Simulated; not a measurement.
Results of a calculation; reference values are marked as such.
All-electron atom: B3+ in 1s1 2p1 (not the ground configuration).

Level of theory: Dirac Kohn-Sham, BLYP, spin-unpolarised, spherical densities, point nucleus; open shells fill j = l - 1/2 first (a radial shooting solver on a logarithmic mesh with Libxc functionals).

Energy parts (eV):
total: -388.678
kinetic: 387.988
electron-nucleus: -810.532
Hartree: 79.282
exchange-correlation: -45.416

Orbitals (lengths in bohr, moments of r in powers of bohr):
orbital  occ.  eigenvalue (eV)     <r>   <r^2>
1s1/2       1        -274.5334  0.3075  0.1271
2p1/2       1         -46.8261   1.227   1.828
2p3/2       0         -46.8102   1.227   1.829

The highest occupied level is 2p1/2 at -46.826 eV. The density falls to 0.001 e/bohr^3 at r = 2.48 bohr. Summed over all electrons, <r^2> = 1.955 bohr^2, which gives a Langevin (diamagnetic) susceptibility term of -1.55 x 10^-6 cm^3/mol.

Timing: the run behind this took 0.04 s (wall time) on one thread (processor not recorded).
